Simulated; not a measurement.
Program: an electronic-structure code. Geometries: PBE0-D4/def2-TZVP. ΔE: electronic, gas phase. CCSD(T)/CBS adds triple-zeta CCSD(T) − MP2 to the extrapolated MP2 energy (def2 sets, frozen cores). Functionals use def2-TZVPP. Each species was taken in one conformer, which may not be the lowest.

`BN(C)CN` + `NCS` → `BNCS` + `CNCN`  (ligand exchange at a B–N bond)

Is it downhill or uphill in electronic energy at CCSD(T)/CBS, and by how much? (Best estimate.)

Computed: Nearly level: ΔE = -0.01 eV.

What do these levels give: r2SCAN-D4, PBE0-D4, ωB97X-V, ωB97M-V, B2PLYP, PBE, r2SCAN, HF/def2-TZVPP, MP2/def2-TZVPP, MP2/def2-QZVPP, HF/CBS(def2), CCSD/CBS(def2)? (Estimate.)

The program gave: r2SCAN-D4 -0.02, PBE0-D4 -0.03, ωB97X-V -0.04, ωB97M-V -0.03, B2PLYP -0.05, PBE -0.04, r2SCAN -0.03, HF/def2-TZVPP -0.11, MP2/def2-TZVPP -0.01, MP2/def2-QZVPP -0.01, HF/CBS(def2) -0.11, CCSD/CBS(def2) -0.02 eV.

Largest T1 diagnostic among the species: 0.013.

In def2-TZVPP, CCSD(T) changes the Hartree–Fock value by +0.10 eV (the triples alone add +0.01 eV) and MP2 changes it by +0.11 eV.

Wall-clock times of runs on species here: PBE0-D4/def2-TZVP vibrational analysis (3 runs), 53 s to 2.9 min each. They ran on 2 threads of various Arm Neoverse and Intel Xeon processors. Shared hosts; development build.
